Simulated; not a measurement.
Someone proposes this structure and relaxes it. Be(Me) (intended: SMILES [Be][CH3]), every atom displaced at random, sigma 0.10 A.

```xyz
5

Be    -1.2591    -0.6332    -0.9062
C      0.0909     0.1064     0.2123
H      0.6329    -0.6587     0.6278
H     -0.3701     0.5706     0.7248
H      0.9055     0.6149    -0.6588
```
Charge 0, spin multiplicity 2.

Task: What does the optimisation end at, by CAM-B3LYP/def2-TZVP, unrestricted as run?

Result: After 5 energy evaluations the energy has fallen by 67.4 kcal/mol and the intended bonds are there. Against the start: Newly counted as bonds: C2–H5 (1.30 → 1.09 Å). The end point (C3v): minimum.

Final geometry:
Bonds (Å): Be1–C2 1.681, C2–H3 1.094, C2–H4 1.094, C2–H5 1.094; angles (°): Be1–C2–H3 111.4, Be1–C2–H4 111.4, Be1–C2–H5 111.4, H3–C2–H4 107.4, H3–C2–H5 107.4, H4–C2–H5 107.4.

At the end point <S²> = 0.75. Bonds are judged by distance (1.2 times the sum of covalent radii, 1.32 for bridging hydrogen, 1.5 where pieces are held stiffly; atoms across a flat four-ring of two O, N, S or halogen bridges, and doubly bridged s-block atoms, are not joined).
